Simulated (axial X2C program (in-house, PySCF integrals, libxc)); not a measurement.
# Spin–orbit effects down a group: molecules with B, CCSD

Calculated with an in-house relativistic program for diatomic molecules, spin-free (one-electron X2C) or two-component (2c: spin–orbit coupling with atomic mean-field Coulomb and Gaunt terms, which also bring small scalar terms), in Dyall basis sets with cores contracted in-house; open shells are unrestricted.

Basis sets: At dyall-cv3z, B dyall-v3z, Cl dyall-av3z, I dyall-cv3z. Frozen shells (counts by l): BCl Cl 2s1p, B 1s, 10 electrons correlated; BI I 4s3p2d, B 1s, 10 electrons correlated; BAt At 5s4p3d1f, B 1s, 10 electrons correlated. Coupled cluster in natural virtuals with an MP2 remainder. Where the outer core of a metal is frozen, bonds come out longer and ionisation energies lower.

| molecule | spin-free state | Re (Å) | ωe (cm⁻¹) | De (eV) | 2c state | Re 2c (Å) | ωe 2c (cm⁻¹) | De 2c (eV) |
| --- | --- | --- | --- | --- | --- | --- | --- | --- |
| BCl | M_S = 0, Λ = 0 | 1.723 | 841.2 | 5.00 | Ω = 0 | 1.724 | 841.0 | 4.97 |
| BI | M_S = 0, Λ = 0 | 2.138 | 579.9 | 3.40 | Ω = 0 | 2.140 | 576.8 | 3.12 |
| BAt | M_S = 0, Λ = 0 | 2.236 | 537.4 | 3.06 | Ω = 0 | 2.257 | 514.4 | 2.35 |

Work out the shifts from the spin-free to the two-component result.



```tsv
molecule	2c state	ΔRe (Å)	Δωe (cm⁻¹)	ΔDe (eV)
BCl	Ω = 0	0.001	-0.2	-0.03
BI	Ω = 0	0.002	-3.1	-0.28
BAt	Ω = 0	0.021	-23.0	-0.71
```

Shifts of one unit in the last digit are rounding.

Each entry is the lowest single determinant of a limited PBE0 search at one distance. De goes to single-determinant-based atoms at the same level (for ions the charge split of lowest energy) and is withheld (n/a) where an atom does not fit its ground term or J level. Main or longest-lived isotopes.

Timing: 6 timed runs behind this (inputs of 2 atoms) needed 21 to 29 s of wall time each (median 24 s), on one thread of various AMD EPYC, Arm Neoverse and Intel Xeon processors. The hosts were shared, so the times are rough.
